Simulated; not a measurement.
Species: U LV. Configuration: [Kr] 4d2.

Calculated with a radial shooting solver on a logarithmic mesh with Libxc functionals: scalar-relativistic Kohn-Sham, r2SCAN, spin-polarised, spherical densities, finite nucleus; open shells are filled with parallel spins first (spin-orbit coupling, left out, can overturn this in heavy ions); meta-GGA in the generalised Kohn-Sham scheme; Fermi nuclear charge, rms radius 5.8571 fm.

Energy parts (Ry):
total: -51503.3210
kinetic: 61234.2472
electron-nucleus: -121707.7905
Hartree: 9676.0459
exchange-correlation: -705.8236

Orbitals (lengths in bohr, moments of r in powers of bohr; <r^-3> diverges for s and p1/2; r(90%) holds 90 % of the orbital's charge):
orbital  occ.  eigenvalue (Ry)      <r^2>  r(90%)  <1/r>  <r^-3>
1s up       1        -8744.903  0.0002620  0.0253  122.6       -
1s down     1        -8744.902  0.0002620  0.0253  122.6       -
2s up       1        -1812.372   0.003905  0.0895  28.94       -
2s down     1        -1812.024   0.003905  0.0895  28.94       -
2p up       3        -1542.878   0.003489  0.0873  24.17   47590
2p down     3        -1542.587   0.003488  0.0873  24.17   47600
3s up       1        -611.4324    0.02441   0.214  10.82       -
3s down     1        -611.3327    0.02440   0.214  10.82       -
3p up       3        -535.7027    0.02592   0.223  9.486   11960
3p down     3        -535.5738    0.02590   0.223  9.487   11950
3d up       5        -471.8125    0.02137   0.209  8.788    1330
3d down     5        -471.5515    0.02136   0.209  8.787    1329
4s up       1        -286.0037    0.09699   0.415  5.181       -
4s down     1        -285.1694    0.09706   0.416  5.179       -
4p up       3        -258.1054     0.1067   0.438  4.682    4020
4p down     3        -257.2859     0.1069   0.438  4.678    4013
4d up       2        -232.4868     0.1060   0.442  4.362   443.1
4d down     0        -231.6545     0.1060   0.442  4.362   443.3

The highest occupied level is 4d up at -3163.1 eV. The spin density at the nucleus is -57.0 e/bohr^3 (1s -4.4, 2s -107.3, 3s 31.1, 4s 23.7).

The calculation behind this took 0.2 s (wall time) on one thread (processor not recorded).
